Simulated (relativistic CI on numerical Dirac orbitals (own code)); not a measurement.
Fl XLVI: q coefficients and field-shift factors

Method of calculation: Dirac-Coulomb-Breit CI, orbitals from a KLI potential per configuration, derivatives by finite differences, unscaled Slater integrals, QED left out (own radial code, finite nucleus).

CI space (outside the closed core [Kr] 4d10 4f14): 5s2.5p6.5d, 5s2.5p6.5f, 5s2.5p5.5d2, 5s2.5p5.5d.5f, 5s2.5p6.6s, 5s.5p6.5d2, 5s2.5p6.6p. Double excitations out of closed p, d and f shells are left out; levels of such configurations are missing from the list, as are those of other unlisted configurations, and high levels can miss mixing partners.

With x = (α/α₀)² − 1 an excitation energy changes as ω = ω₀ + qx; K = 2q/ω₀ is the relative enhancement. Terms are leading LS components, so labels can repeat. The field-shift factor is F = δν/δ⟨r²⟩ for the transition from the lowest level.

Lowest level 5s2.5p6.5d 2D_3/2.

```csv
Level,ω₀ (cm⁻¹),q (cm⁻¹),F (GHz/fm²)
5s2.5p6.5d 2D_5/2,376305,385000,170
5s2.5p5.5d2 4D°_3/2,1379798,100100,344
5s2.5p5.5d2 4D°_1/2,1393333,113900,351
5s2.5p5.5d2 4F°_5/2,1409410,104600,348
5s2.5p5.5d2 2G°_7/2,1419047,98990,346
5s2.5p5.5d2 2P°_3/2,1479065,107500,355
5s2.5p5.5d2 4D°_5/2,1733865,482600,512
5s2.5p5.5d2 4G°_9/2,1759426,483200,515
5s2.5p5.5d2 4F°_7/2,1765030,486700,518
5s2.5p5.5d2 4D°_3/2,1779401,489600,515
5s2.5p5.5d2 4P°_5/2,1782307,487600,517
5s2.5p5.5d2 2H°_11/2,1793002,483900,520
5s2.5p5.5d2 2G°_7/2,1796132,483400,518
```

At this charge energies of transitions that change n are usually good to better than 1 %, and those within a shell (Δn = 0) to a few per cent.

(1) Which transition from the lowest level has the largest |K|?

Results:

(1) 5s2.5p6.5d 2D_5/2 at 376305 cm⁻¹, K = 2.05.
